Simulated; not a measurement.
Values are calculated unless marked as measured or tabulated.
Rf I, configuration [Rn] 5f14 6d2 7s2. Level of theory: scalar-relativistic Kohn-Sham, PBE, spin-polarised, spherical densities, finite nucleus; open shells are filled with parallel spins first (spin-orbit coupling, left out, can overturn this in heavy ions); Fermi nuclear charge, rms radius 5.95 fm (estimated from 0.836 A^(1/3) + 0.57 fm); hard spherical wall at 2.5 bohr (a radial shooting solver on a logarithmic mesh with Libxc functionals).

Unscreened Slater integrals over Kohn-Sham orbitals (cm^-1). They are taken over the spin-up orbitals. Empty in this configuration: 6f.

\begin{tabular}{lr}
integral & value \\ \hline
F0(7s,7s) & 124190 \\
F0(7s,6d) & 125820 \\
G2(7s,6d) & 38136 \\
F0(7s,5f) & 147860 \\
G3(7s,5f) & 18551 \\
F0(7s,6p) & 131840 \\
G1(7s,6p) & 23183 \\
F0(7s,6f) & 125760 \\
G3(7s,6f) & 46039 \\
F0(6d,6d) & 129770 \\
F2(6d,6d) & 76771 \\
F4(6d,6d) & 55233 \\
F0(6d,5f) & 148900 \\
F2(6d,5f) & 58366 \\
F4(6d,5f) & 33198 \\
G1(6d,5f) & 28976 \\
G3(6d,5f) & 25070 \\
G5(6d,5f) & 19973 \\
F0(6d,6p) & 136180 \\
F2(6d,6p) & 76687 \\
G1(6d,6p) & 88996 \\
G3(6d,6p) & 59302 \\
F0(6d,6f) & 127730 \\
F2(6d,6f) & 67871 \\
F4(6d,6f) & 47282 \\
G1(6d,6f) & 70559 \\
G3(6d,6f) & 48757 \\
G5(6d,6f) & 37825 \\
F0(5f,5f) & 210540 \\
F2(5f,5f) & 105220 \\
F4(5f,5f) & 68915 \\
F6(5f,5f) & 50677 \\
F0(5f,6p) & 163950 \\
F2(5f,6p) & 71955 \\
G2(5f,6p) & 43671 \\
G4(5f,6p) & 33198 \\
F0(5f,6f) & 151940 \\
F2(5f,6f) & 57534 \\
F4(5f,6f) & 32723 \\
F6(5f,6f) & 22497 \\
G0(5f,6f) & 19598 \\
G2(5f,6f) & 25830 \\
G4(5f,6f) & 21765 \\
G6(5f,6f) & 17758 \\
F0(6p,6p) & 145400 \\
F2(6p,6p) & 83126 \\
F0(6p,6f) & 133800 \\
F2(6p,6f) & 64924 \\
G2(6p,6f) & 38554 \\
G4(6p,6f) & 30018 \\
F0(6f,6f) & 128220 \\
F2(6f,6f) & 66257 \\
F4(6f,6f) & 47519 \\
F6(6f,6f) & 37551 \\
\end{tabular}

Derived for the open shells (J is the average intra-shell exchange parameter used in DFT+U). 6d: Racah B = F2/49 - 5 F4/441 = 940.5 cm^-1, C = 35 F4/441 = 4384 cm^-1, C/B = 4.66, F4/F2 = 0.719, J = (F2 + F4)/14 = 9429 cm^-1.

Run time: the calculation behind this took 0.37 s of wall time on one thread (processor not recorded).
